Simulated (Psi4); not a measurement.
HO, charge +1, triplet, at a GFN2-xTB geometry (a state made from the parent by changing its charge; the spin is typed, not shown lowest); R2SCAN/6-31G (Psi4).

The Psi4 input:
```
memory 2 GB

molecule {
1 3
O    -0.00000000   -0.00000000   -0.11663637
H     0.00000000    0.00000000    0.93309097
}

set {
  basis 6-31g
  reference uks
  scf_type cd
}

energy('r2scan')
print_variables()
```

What the program printed (banner, timings and long lists left out):

```
   => Loading Basis Set <=

    Name: 6-31G
    Role: ORBITAL
    Keyword: BASIS

         ---------------------------------------------------------
                                   SCF
               by Justin Turney, Rob Parrish, Andy Simmonett
                          and Daniel G. A. Smith
                              UKS Reference
         ---------------------------------------------------------

  ==> Geometry <==

    Molecular point group: c2v
    Full point group: C_inf_v

    Geometry (in Angstrom), charge = 1, multiplicity = 3:

       Center              X                  Y                   Z               Mass
    ------------   -----------------  -----------------  -----------------  -----------------
         O            0.000000000000     0.000000000000    -0.062221824949    15.994914619570
         H            0.000000000000     0.000000000000     0.987505515051     1.007825032230

  Running in c2v symmetry.

  Rotational constants: A = ************  B =     16.13598  C =     16.13598 [cm^-1]
  Rotational constants: A = ************  B = 483744.47738  C = 483744.47738 [MHz]
  Nuclear repulsion =    4.032873608264790

  Charge       = 1
  Multiplicity = 3
  Electrons    = 8
  Nalpha       = 5
  Nbeta        = 3

  ==> Algorithm <==

  SCF Algorithm Type is CD.
  DIIS enabled.
  MOM disabled.
  Fractional occupation disabled.
  Guess Type is SAD.
  Energy threshold   = 1.00e-06
  Density threshold  = 1.00e-06
  Integral threshold = 1.00e-12

  ==> Primary Basis <==

  Basis Set: 6-31G
    Blend: 6-31G
    Number of shells: 7
    Number of basis functions: 11
    Number of Cartesian functions: 11
    Spherical Harmonics?: false
    Max angular momentum: 1

  ==> DFT Potential <==

   => LibXC <=

    Version 7.1.2
    S. Lehtola, C. Steigemann, M. J. T. Oliveira, and M. A. L. Marques,  SoftwareX 7, 1–5 (2018) (10.1016/j.softx.2017.11.002)

   => Composite Functional: R2SCAN <=

    r2SCAN Meta-GGA XC Functional  (0.1021/acs.jpclett.0c02405)
    J. W. Furness, A. D. Kaplan, J. Ning, J. P. Perdew, J. Sun  J. Phys. Chem. Lett.  11, 8208–8215, 2020

    Deriv               =              1
    GGA                 =           TRUE
    Meta                =           TRUE

    Exchange Hybrid     =          FALSE
    MP2 Hybrid          =          FALSE

   => Exchange Functionals <=

    1.0000   XC_MGGA_X_R2SCAN

   => Correlation Functionals <=

    1.0000   XC_MGGA_C_R2SCAN

   => LibXC Density Thresholds  <==

    XC_MGGA_C_R2SCAN:  1.00E-15
    XC_MGGA_X_R2SCAN:  1.00E-11

   => Molecular Quadrature <=

    Radial Scheme          =       TREUTLER
    Pruning Scheme         =           NONE
    Nuclear Scheme         =       TREUTLER

    Blocking Scheme        =         OCTREE
    BS radius alpha        =              1
    Pruning alpha          =              1
    Radial Points          =             75
    Spherical Points       =            302
    Total Points           =          43760
    Total Blocks           =            388
    Max Points             =            256
    Max Functions          =             11
    Weights Tolerance      =       1.00E-15

  ==> Integral Setup <==

  ==> CDJK: Cholesky-decomposed J/K Matrices <==

    J tasked:                     Yes
    K tasked:                      No
    wK tasked:                     No
    Integrals threads:              1
    Algorithm:                   Core
    Integral Cache:              NONE
    Schwarz Cutoff:             1E-12
    Cholesky tolerance:      1.00E-04
    No. Cholesky vectors:          44

  Minimum eigenvalue in the overlap matrix is 9.8466100864E-02.
  Reciprocal condition number of the overlap matrix is 3.5425766447E-02.
    Using symmetric orthogonalization.

  ==> Pre-Iterations <==

  SCF Guess: Superposition of Atomic Densities via on-the-fly atomic UHF (no occupation information).

   -------------------------
    Irrep   Nso     Nmo
   -------------------------
     A1         7       7
     A2         0       0
     B1         2       2
     B2         2       2
   -------------------------
    Total      11      11
   -------------------------

  ==> Iterations <==

                        Total Energy        Delta E     RMS |[F,P]|

   @UKS iter SAD:   -75.31140301028968   -7.53114e+01   0.00000e+00
   @UKS iter   1:   -75.17430445091379    1.37099e-01   2.79223e-02 DIIS/ADIIS
   @UKS iter   2:   -75.18831771221232   -1.40133e-02   1.94566e-02 DIIS/ADIIS
   @UKS iter   3:   -75.19697886606471   -8.66115e-03   5.25726e-03 DIIS/ADIIS
   @UKS iter   4:   -75.19779024105796   -8.11375e-04   7.80802e-04 DIIS/ADIIS
   @UKS iter   5:   -75.19782054605282   -3.03050e-05   1.19293e-04 DIIS/ADIIS
   @UKS iter   6:   -75.19782173584171   -1.18979e-06   1.04098e-05 DIIS
   @UKS iter   7:   -75.19782174508408   -9.24237e-09   5.19519e-07 DIIS
  Energy and wave function converged.

  ==> Post-Iterations <==

   Electrons on quadrature grid:
      Nalpha   =    5.0000000058 ; deviation = 5.785e-09
      Nbeta    =    3.0000000251 ; deviation = 2.511e-08
      Ntotal   =    8.0000000309 ; deviation = 3.089e-08

   @Spin Contamination Metric:   6.760952281E-03
   @S^2 Expected:                2.000000000E+00
   @S^2 Observed:                2.006760952E+00
   @S   Expected:                1.000000000E+00
   @S   Observed:                1.000000000E+00

    Orbital Energies [Eh]
    ---------------------

    Alpha Occupied:

[...]
    Alpha Virtual:

[...]
    Beta Occupied:

[...]
    Beta Virtual:

[...]
    Final Occupation by Irrep:
             A1    A2    B1    B2
    DOCC [     3,    0,    0,    0 ]
    SOCC [     0,    0,    1,    1 ]
    NA   [     3,    0,    1,    1 ]
    NB   [     3,    0,    0,    0 ]

  @UKS Final Energy:   -75.19782174508408

   => Energetics <=

    Nuclear Repulsion Energy =              4.0328736082647900
    One-Electron Energy =                -107.1948937869902068
    Two-Electron Energy =                  36.4193994876692102
    DFT Exchange-Correlation Energy =      -8.4552010540278797
    Empirical Dispersion Energy =           0.0000000000000000
    VV10 Nonlocal Energy =                  0.0000000000000000
    Total Energy =                        -75.1978217450840845

  UHF NO Occupations:
  HONO-2 :    3 A1 1.9971978
  HONO-1 :    1 B1 1.0000000
  HONO-0 :    1 B2 1.0000000
  LUNO+0 :    4 A1 0.0028022
  LUNO+1 :    5 A1 0.0005820
  LUNO+2 :    6 A1 0.0000003
  LUNO+3 :    7 A1 0.0000000

Computation Completed

Properties will be evaluated at   0.000000,   0.000000,   0.000000 [a0]

Properties computed using the SCF density matrix

 Multipole Moments:

 ------------------------------------------------------------------------------------
     Multipole            Electronic (a.u.)      Nuclear  (a.u.)        Total (a.u.)
 ------------------------------------------------------------------------------------

 L = 1.  Multiply by 2.5417464519 to convert [e a0] to [Debye]
 Dipole X            :          0.0000000            0.0000000            0.0000000
 Dipole Y            :          0.0000000            0.0000000            0.0000000
 Dipole Z            :          0.1001294            0.9254573            1.0255867
 Magnitude           :                                                    1.0255867

 ------------------------------------------------------------------------------------

  Variable Map:
  ----------------------------------------------------------------------------
[...]
  Array Variable Map:
  ----------------------------------------------------------------------------
[...]
[...]
```
